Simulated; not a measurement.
Polarisabilities and homonuclear dispersion coefficients (atomic units). Level of theory: scalar-relativistic Kohn-Sham, LDA (Slater exchange, Perdew-Wang correlation), spin-polarised, spherical densities, finite nucleus; open shells are filled with parallel spins first (spin-orbit coupling, left out, can overturn this in heavy ions); Fermi nuclear charge, rms radius of each element as measured or else 0.836 A^(1/3) + 0.57 fm (a radial shooting solver on a logarithmic mesh with Libxc functionals). Response by self-consistent Sternheimer equations with the Hartree and adiabatic LDA kernel, the relativistic mass of each level held fixed and spin-orbit coupling left out. For heavy and open-shell atoms this level of theory can miss by tens of per cent. "Uncoupled" leaves out the induced potential. Quadrupole and octupole values are given only where no p, d or f shell is open.

| species | configuration | alpha1 (bohr^3) | alpha1, uncoupled | alpha2 (bohr^5) | alpha3 (bohr^7) | C6 | C8 | recommended alpha1 |
|---|---|---|---|---|---|---|---|---|
| Mo | [Kr] 4d5 5s1 | 71.31 | 124.1 | - | - | 742.2 | - | 87 +/- 6 |
| Nd+ | [Xe] 4f4 6s1 | 83.98 | 149.4 | - | - | 771.5 | - | - |
| Ba+ | [Xe] 6s1 | 110.6 | 146.4 | 6257 | 31530 | 1150 | 128600 | - |
| Es3+ | [Rn] 5f10 | 7.256 | 15.94 | - | - | 51.43 | - | - |
| Se+ | [Ar] 3d10 4s2 4p3 | 14.20 | 21.78 | - | - | 87.57 | - | - |
| Ar2+ | [Ne] 3s2 3p4 | 4.822 | 7.793 | - | - | 16.90 | - | - |

Recommended values: Schwerdtfeger and Nagle, table of static dipole polarisabilities (2023 update), measured or computed.

Cost: 6 timed runs behind this took 0.52 to 4.4 s of wall time each (median 1.5 s), on one thread (processor not recorded).
